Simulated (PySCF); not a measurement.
C3H9BFN.
Cartesian coordinates in Å at the PBE0-D3(BJ)/def2-SVP level; atoms count from 1:
```
atom  x, y, z in Å
B1     2.3419   -0.1244    0.0283
N2     1.0303   -0.0334    0.4788
C3    -0.1393    0.3539   -0.2821
C4    -0.9017    1.4914    0.3769
C5    -1.0256   -0.8668   -0.4942
F6    -2.1396   -0.5303   -1.2192
H7     2.5804    0.1451   -1.1271
H8     3.2038   -0.4670    0.8037
H9     0.8261   -0.2479    1.4507
H10    0.2131    0.6818   -1.2729
H11   -1.8039    1.7304   -0.2029
H12   -1.2194    1.2135    1.3960
H13   -0.2741    2.3913    0.4467
H14   -1.3504   -1.2776    0.4799
H15   -0.4659   -1.6490   -1.0338
```

Level: CAM-B3LYP/def2-SVPD in PySCF, non-relativistic, on one gas-phase PBE0-D3(BJ)/def2-SVP geometry that isn't relaxed in the solvent. The solvent is an IEF-PCM continuum (Bondi radii, 1.10 Å for H, scaled by 1.2), and excitations are vertical TDDFT with non-equilibrium linear response and a frozen core. The model holds no explicit solvent molecules, cavitation or dispersion.

| run | E − E(gas) (kJ/mol) | HOMO (eV) | HOMO–LUMO gap (eV) | dipole (D) | lowest singlet (eV) | static polarisability (au) |
| --- | --- | --- | --- | --- | --- | --- |
| gas | 0.00 | -9.60 | 10.61 | 1.50 | 7.20 | 62.6 |
| P | -17.36 | -9.34 | 10.43 | 2.03 | 7.21 | 81.6 |
| Q | -12.56 | -9.40 | 10.48 | 1.86 | 7.20 | 75.6 |

Problem. The runs were made in chloroform and methanol. Which run belongs to which solvent?

Solution. P = methanol, Q = chloroform. The dielectric constants are 4.711 (chloroform), 32.61 (methanol), and the energy falls further as ε rises. The optical constants n² used for the excitations are 2.09, 1.77 in the same order. In this model the ground state sees the solvent through ε alone.

Problem. How constant is the ratio of the lowering to (ε − 1)/(2ε + 1)?

Solution. 
| solvent | (ε − 1)/(2ε + 1) | E − E(gas) (kJ/mol) | ratio (kJ/mol) | polarisation term (kJ/mol) |
| --- | --- | --- | --- | --- |
| chloroform | 0.356 | -12.56 | -35.3 | -14.07 |
| methanol | 0.477 | -17.36 | -36.4 | -20.40 |

The ratio changes by +3.1 % in size from chloroform to methanol. The polarisation term is half the interaction of the solute with the induced surface charges.

Cost: 3 timed runs behind this (TDDFT CAM-B3LYP/def2-SVPD; inputs of 15 atoms) needed 39 to 44 s of wall time each, on one thread (processor not recorded).
